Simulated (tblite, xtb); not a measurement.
C4H10As (SMILES CC(C)(C)[AsH]), doublet, at a GFN2-xTB geometry. Base run: GFN1-xTB run with xtb.

Geometry (Å):
```xyz
15

C     -0.6591     1.0944     1.4660
C     -0.6092    -0.0983     0.5152
C     -0.3879    -1.3792     1.3148
C     -1.9254    -0.1958    -0.2505
As     0.8888     0.1473    -0.8144
H     -1.4749     0.9813     2.1813
H     -0.8173     2.0214     0.9136
H      0.2734     1.1814     2.0237
H     -0.3495    -2.2451     0.6527
H     -1.1994    -1.5320     2.0276
H      0.5486    -1.3295     1.8701
H     -1.9080    -1.0428    -0.9375
H     -2.1003     0.7114    -0.8302
H     -2.7639    -0.3295     0.4336
H      1.9493     0.1973     0.2679
```
Charge 0, spin multiplicity 2.
All else is at xtb's defaults.
Base energy -16.17104 Eh.

Programs used: tblite, xtb; a row that names a program was run with it.

Variants of this job, named by their change:

```csv
change,ΔE vs base (mEh),dipole (D),SCF cycles
base,0.000,1.20,10
file = coord,0.000,1.20,10
acc = 0.1,0.000,1.20,11
"program = tblite; method = gfn1; option = (--efield, 0,0,0.1)",-0.840,-,-
alpb = dmso,-5.948,1.22,11
"program = tblite; method = gfn1; option = (--etemp, 2000)",-0.052,-,-
```

ALPB and GBSA are two models with their own fitted parameters for each solvent, which aren't always the measured dielectric constant.
